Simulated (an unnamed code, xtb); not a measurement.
**Ligand exchange: C3H5F + SnH3F → C3H6 + SnH2F2**

Species: C3H5F `FC1CC1`, singlet; SnH3F `[F][SnH3]`, singlet; C3H6 (cyclopropane) `C1CC1`, singlet; SnH2F2 `[F][SnH2][F]`, singlet. The partners trade F for H: C–F and Sn–H bonds give way to C–H and Sn–F.

Shapes, held fixed at every level: PBE0-D4/def2-TZVP. Programs: unnamed code, xtb 6.7.1. The zero-point and thermal change to 298 K, harmonic and unscaled (PBE0-D4/def2-TZVP), is +9.0 kJ/mol.

(1) Estimate ΔH(298 K) of this reaction.

Results:

(1) The highest level, CCSD(T)/def2-TZVPP, gives ΔH(298 K) = -129.5 kJ/mol; the levels span -140.7 to -69.1. GFN2-xTB strays far from the other rows. The column of differences is taken from that level and isn't an error. No measured value is set beside it here. For atoms past krypton def2 sets carry core potentials with scalar relativity. Outer-core shells of Sn are correlated in most correlated rows, in sets that cover them unevenly.

```tsv
level	kind	ΔH(298 K) (kJ/mol)	less CCSD(T)/def2-TZVPP
GFN2-xTB	semi-empirical	-69.1	+60.4
HF/def2-TZVPP	Hartree–Fock	-126.9	+2.6
SPW92/def2-TZVPP	LDA	-110.0	+19.5
PBE-D4/def2-TZVPP	GGA	-126.0	+3.5
BHLYP-D4/def2-TZVPP	global hybrid	-128.6	+0.9
PBE0-D4/def2-TZVPP	global hybrid	-124.4	+5.1
MP2/def2-SVP	perturbation theory	-132.4	-2.9
MP2/def2-TZVPP	perturbation theory	-140.7	-11.2
CCSD(T)/def2-TZVPP	coupled cluster or CI	-129.5	0.0
```
